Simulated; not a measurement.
Nb+, 40 electrons, occupied as [Kr] 4d4. Calculated with a radial shooting solver on a logarithmic mesh with Libxc functionals: Dirac Kohn-Sham, LDA (Slater exchange, Perdew-Wang correlation), spin-unpolarised, spherical densities, point nucleus; open shells fill j = l - 1/2 first.

Normalised radial functions P(r) = r R(r) (large component), r in bohr:

| r | 3p3/2 | 4p1/2 |
|---|---|---|
| 0.001623 | 0.0022 | 0.0018 |
| 0.00213 | 0.0037 | 0.0027 |
| 0.002819 | 0.0063 | 0.0041 |
| 0.0037 | 0.0106 | 0.0063 |
| 0.004895 | 0.0180 | 0.0098 |
| 0.006477 | 0.0303 | 0.0154 |
| 0.008502 | 0.0497 | 0.0239 |
| 0.01125 | 0.0817 | 0.0375 |
| 0.01476 | 0.1302 | 0.0575 |
| 0.01954 | 0.2053 | 0.0877 |
| 0.02585 | 0.3134 | 0.1301 |
| 0.03393 | 0.4535 | 0.1836 |
| 0.04489 | 0.6261 | 0.2473 |
| 0.05892 | 0.7919 | 0.3046 |
| 0.07796 | 0.8962 | 0.3326 |
| 0.1032 | 0.8343 | 0.2905 |
| 0.1354 | 0.5199 | 0.1486 |
| 0.1792 | -0.0890 | -0.0997 |
| 0.2352 | -0.8275 | -0.3674 |
| 0.3111 | -1.4443 | -0.5189 |
| 0.4117 | -1.6207 | -0.3922 |
| 0.5404 | -1.3215 | 0.0181 |
| 0.715 | -0.7745 | 0.5613 |
| 0.9385 | -0.3233 | 0.9328 |
| 1.242 | -0.0849 | 0.9666 |
| 1.643 | -0.0129 | 0.7050 |
| 2.157 | -0.0011 | 0.3791 |
| 2.853 | 0.0000 | 0.1411 |
| 3.745 | 0.0000 | 0.0359 |
| 4.955 | 0.0000 | 0.0051 |
| 6.557 | 0.0000 | 0.0004 |

3p3/2: eigenvalue -347.61 eV, 1 radial node at r = 0.173 bohr, <r> = 0.450 bohr, 90 % of the charge inside 0.681 bohr. 4p1/2: eigenvalue -42.455 eV, 2 radial nodes at r = 0.162, 0.535 bohr, <r> = 1.28 bohr, 90 % of the charge inside 1.91 bohr.

Time and hardware: the calculation behind this took 0.12 s of wall time on one thread (processor not recorded).
